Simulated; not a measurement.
`CO[BH][ZnH]` and `COB[SiH2][SiH3]` differ in one atom or group.

PBE0-D4/def2-TZVP geometries, multiplicity 1. Each molecule was computed in one conformer, which needn't be the lowest.

Scalar relativity is left out up to krypton.

| property | `CO[BH][ZnH]` |
| --- | --- |
| LUMO energy (PBE0/def2-TZVPP) / eV | -1.36 |
| LUMO energy (ωB97M-V/def2-TZVPP) / eV | 0.32 |
| LUMO energy (PBE/def2-TZVPP) / eV | -2.21 |
| HOMO–LUMO gap (ωB97M-V/def2-TZVPP) / eV | 9.00 |
| HOMO–LUMO gap (B3LYP/def2-TZVPP) / eV | 4.80 |
| size of the dipole moment (ωB97M-V/def2-TZVPP) / D | 2.29 |

Question: Give the same properties after the change, and the shifts. (Estimate.)

Answer: Computed: 
| property | `COB[SiH2][SiH3]` | shift |
| --- | --- | --- |
| LUMO energy (PBE0/def2-TZVPP) / eV | -1.17 | 0.19 |
| LUMO energy (ωB97M-V/def2-TZVPP) / eV | 0.69 | 0.37 |
| LUMO energy (PBE/def2-TZVPP) / eV | -2.07 | 0.14 |
| HOMO–LUMO gap (ωB97M-V/def2-TZVPP) / eV | 10.30 | 1.30 |
| HOMO–LUMO gap (B3LYP/def2-TZVPP) / eV | 6.01 | 1.21 |
| size of the dipole moment (ωB97M-V/def2-TZVPP) / D | 2.42 | 0.13 |

With PBE0 the HOMO falls by 1.01 eV and the LUMO rises by 0.19 eV, so the gap widens by about 1.20 eV. PBE moves the HOMO by -0.92 eV and ωB97M-V by -0.93 eV. Dipoles are sizes alone; their direction can turn.

B3LYP here is the variant with VWN-RPA as its local correlation; programs differ in this.

Positive LUMOs are unbound, so they and the gaps depend on the basis.

Wall-clock times of runs on species here (9 to 14 atoms): PBE0-D4/def2-TZVPP single point (2 runs), 2.1 to 4.1 s each; B97M-V/def2-TZVPP single point, 7.5 s; wB97M-V/def2-TZVPP single point (2 runs), 8 to 16 s each; PBE0-D4/def2-TZVP relaxation (2 runs), 29 to 32 s each; PBE0-D4/def2-TZVP vibrational analysis, 85 s. They ran on 4 threads of Arm Neoverse V2. The hosts were shared, and the program was a development build.
